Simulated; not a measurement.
Born–Oppenheimer molecular dynamics of CH₅AsO (8 atoms, charge 0, multiplicity 1). It starts at the highest image of a converged band. Of that band: The profile has 2 maxima (images 4, 7) with wells between them (image 5): this band takes more than one step, which may be the mechanism or a detour left from its start path. Neighbouring images differ by up to 1.4 eV, so the band resolves the path poorly. A vibrational analysis at the climbing image gives one clearly imaginary mode, 1431i cm⁻¹: a first-order saddle point.

Method: RKS PBE0-D4/def2-SVP.

```json
{
  "ensemble": "NVE (velocity Verlet)",
  "time step": "0.5 fs",
  "steps asked": "200",
  "starting velocities drawn for": "300 K",
  "seed": "11807"
}
```

Frames 2.5 fs apart, positions in Å, forces in eV/Å.

Velocities at 60.0 fs (Å/ps):

```
C -1.25 3.72 -0.48
O 3.91 -0.37 -4.46
As -0.39 0.32 0.37
H -11.02 -7.12 0.46
H -4.42 17.70 -16.97
H 2.86 -0.80 26.13
H 0.42 -66.43 2.38
H -6.24 -5.29 36.83
```

```xyz
8
Properties=species:S:1:pos:R:3:forces:R:3 time_fs=60.0 energy_less_start_eV=-0.190 T=546
C -0.524 0.864 -0.282 -0.43 0.11 -0.01
O -0.159 0.074 0.855 -1.85 -2.12 0.38
As 0.253 -2.006 0.445 -0.25 -0.06 -0.26
H -1.317 0.432 -0.958 0.41 0.17 0.92
H 0.338 1.046 -0.935 0.36 -0.25 0.32
H -0.797 1.798 0.209 -0.53 0.64 -0.58
H -1.004 -0.316 1.318 2.10 1.28 -0.96
H 1.731 -1.942 0.776 0.20 0.22 0.18
8
Properties=species:S:1:pos:R:3:forces:R:3 time_fs=62.5 energy_less_start_eV=-0.139 T=479
C -0.528 0.874 -0.283 -0.32 0.55 0.37
O -0.152 0.068 0.845 -0.98 -2.05 0.10
As 0.252 -2.005 0.446 0.10 -0.08 -0.30
H -1.330 0.422 -0.928 0.35 0.32 0.73
H 0.332 1.081 -0.963 -0.11 -0.41 0.72
H -0.804 1.809 0.252 -0.38 0.03 -1.01
H -0.938 -0.438 1.292 1.40 1.48 -0.75
H 1.719 -1.949 0.873 -0.07 0.16 0.14
8
Properties=species:S:1:pos:R:3:forces:R:3 time_fs=65.0 energy_less_start_eV=-0.128 T=466
C -0.534 0.886 -0.282 0.20 0.62 1.47
O -0.149 0.056 0.834 2.62 0.77 -1.78
As 0.251 -2.004 0.446 0.70 -0.37 -0.37
H -1.327 0.429 -0.859 -0.54 -0.14 -0.27
H 0.323 1.092 -0.952 -0.01 -0.35 0.47
H -0.835 1.825 0.238 -0.18 -0.15 -0.81
H -0.805 -0.482 1.231 -2.43 -0.48 1.31
H 1.703 -1.947 0.979 -0.37 0.11 0.00
8
Properties=species:S:1:pos:R:3:forces:R:3 time_fs=67.5 energy_less_start_eV=-0.188 T=541
C -0.539 0.901 -0.275 -0.21 -0.52 1.46
O -0.137 0.046 0.818 1.46 0.56 -0.83
As 0.250 -2.004 0.446 0.83 -0.41 -0.38
H -1.350 0.429 -0.803 -0.51 -0.19 -0.67
H 0.315 1.084 -0.915 0.43 -0.13 -0.24
H -0.877 1.835 0.178 -0.11 0.34 -0.03
H -0.788 -0.539 1.232 -1.43 0.29 0.75
H 1.666 -1.938 1.084 -0.46 0.07 -0.07
8
Properties=species:S:1:pos:R:3:forces:R:3 time_fs=70.0 energy_less_start_eV=-0.137 T=477
C -0.545 0.914 -0.260 -0.89 -1.48 0.20
O -0.120 0.038 0.799 -1.20 -0.68 1.02
As 0.251 -2.003 0.446 0.40 -0.16 -0.32
H -1.399 0.421 -0.782 0.58 0.31 -0.27
H 0.328 1.067 -0.889 0.10 0.00 -0.40
H -0.925 1.862 0.115 0.12 0.33 0.50
H -0.853 -0.579 1.277 1.19 1.62 -0.73
H 1.603 -1.925 1.186 -0.30 0.05 -0.01
8
Properties=species:S:1:pos:R:3:forces:R:3 time_fs=72.5 energy_less_start_eV=-0.128 T=466
C -0.556 0.919 -0.244 -0.51 -0.92 -0.79
O -0.107 0.027 0.783 -1.72 -0.24 1.47
As 0.251 -2.003 0.446 0.17 -0.29 -0.44
H -1.417 0.429 -0.779 0.84 0.34 -0.10
H 0.345 1.050 -0.885 -0.68 0.07 -0.01
H -0.964 1.905 0.080 0.59 -0.48 0.57
H -0.859 -0.529 1.284 1.35 1.48 -0.79
H 1.521 -1.909 1.288 -0.04 0.04 0.08
8
Properties=species:S:1:pos:R:3:forces:R:3 time_fs=75.0 energy_less_start_eV=-0.225 T=589
C -0.568 0.920 -0.232 0.45 -0.19 -0.85
O -0.100 0.017 0.772 0.70 1.61 -0.27
As 0.252 -2.004 0.446 0.30 -0.57 -0.55
H -1.391 0.454 -0.785 0.01 -0.19 -0.34
H 0.326 1.037 -0.883 -0.64 0.21 0.02
H -0.971 1.923 0.079 0.69 -0.75 0.64
H -0.798 -0.398 1.254 -1.57 -0.14 1.28
H 1.437 -1.890 1.394 0.07 0.01 0.07
8
Properties=species:S:1:pos:R:3:forces:R:3 time_fs=77.5 energy_less_start_eV=-0.320 T=711
C -0.579 0.920 -0.223 0.85 -0.49 -0.65
O -0.090 0.011 0.761 0.08 1.34 -0.13
As 0.253 -2.005 0.444 0.35 -0.46 -0.29
H -1.364 0.469 -0.809 -0.68 -0.45 -0.36
H 0.273 1.038 -0.883 0.29 0.41 -0.45
H -0.938 1.900 0.117 0.26 -0.10 0.73
H -0.818 -0.267 1.293 -1.09 -0.20 1.26
H 1.356 -1.871 1.503 -0.06 -0.05 -0.10
8
Properties=species:S:1:pos:R:3:forces:R:3 time_fs=80.0 energy_less_start_eV=-0.261 T=638
C -0.586 0.917 -0.219 0.47 -1.04 -1.31
O -0.081 0.011 0.750 -3.42 0.44 2.56
As 0.254 -2.006 0.443 0.39 -0.30 0.06
H -1.371 0.462 -0.851 -0.24 0.06 0.42
H 0.234 1.061 -0.907 0.60 0.40 -0.41
H -0.890 1.870 0.197 -0.16 0.33 0.50
H -0.887 -0.148 1.394 2.58 0.23 -1.49
H 1.270 -1.855 1.607 -0.22 -0.12 -0.32
8
Properties=species:S:1:pos:R:3:forces:R:3 time_fs=82.5 energy_less_start_eV=-0.337 T=733
C -0.590 0.910 -0.221 0.61 0.06 -1.59
O -0.084 0.012 0.747 -2.09 0.45 1.62
As 0.256 -2.007 0.442 0.37 -0.16 0.25
H -1.393 0.458 -0.869 0.12 0.40 0.91
H 0.225 1.107 -0.950 -0.11 0.06 0.45
H -0.849 1.853 0.303 -0.23 -0.30 -0.42
H -0.826 -0.020 1.422 1.55 -0.33 -0.79
H 1.173 -1.846 1.691 -0.22 -0.18 -0.42
8
Properties=species:S:1:pos:R:3:forces:R:3 time_fs=85.0 energy_less_start_eV=-0.217 T=582
C -0.591 0.903 -0.230 0.85 1.16 -0.49
O -0.093 0.015 0.749 2.11 -0.18 -2.67
As 0.258 -2.009 0.441 0.17 -0.04 0.24
H -1.412 0.474 -0.838 -0.20 0.18 0.53
H 0.213 1.157 -0.971 -0.31 -0.24 0.72
H -0.823 1.821 0.384 -0.32 -0.47 -1.15
H -0.691 0.092 1.425 -2.24 -0.20 3.10
H 1.063 -1.847 1.752 -0.06 -0.20 -0.29
8
Properties=species:S:1:pos:R:3:forces:R:3 time_fs=87.5 energy_less_start_eV=-0.270 T=645
C -0.588 0.901 -0.242 0.30 0.87 0.94
O -0.097 0.018 0.745 -0.43 -0.06 1.13
As 0.260 -2.010 0.440 -0.07 0.03 0.05
H -1.442 0.501 -0.776 -0.55 -0.15 -0.14
H 0.187 1.194 -0.954 0.34 -0.26 -0.02
H -0.816 1.767 0.402 -0.50 0.46 -0.92
H -0.641 0.188 1.557 0.80 -0.69 -1.03
H 0.950 -1.861 1.796 0.12 -0.19 -0.01
```

Of the whole run (100 fs, mean temperature of the second half 582 K): The conserved energy stayed within 0.34 meV per atom of its start (net change -0.24 meV per atom), so the integration is sound. The system heated up, since it started high on the potential surface and ran downhill. A run of 0.1 ps of so small a system gives no equilibrium averages. The orbitals stay closed-shell, which can raise the energy where a bond breaks towards radicals; this wasn't checked here.

The run took 4 min on 2 threads of Arm Neoverse V2 (shared host), peak memory 0.17 GiB.
